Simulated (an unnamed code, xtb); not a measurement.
System: CdTe, charge 0, multiplicity 1. SMILES: [Cd]=[Te]

Atoms: Cd1, Te2. Bonds: Cd1-Te2.

Optimised bond lengths (Å) and angles (degrees) at several levels: GFN-FF with xtb; r2SCAN/def2-TZVP with the unnamed code; PBE0/def2-TZVP with the unnamed code.

```tsv
coordinate	GFN-FF	r2SCAN/def2-TZVP	PBE0/def2-TZVP
Cd1-Te2	2.558	2.531	2.548
```
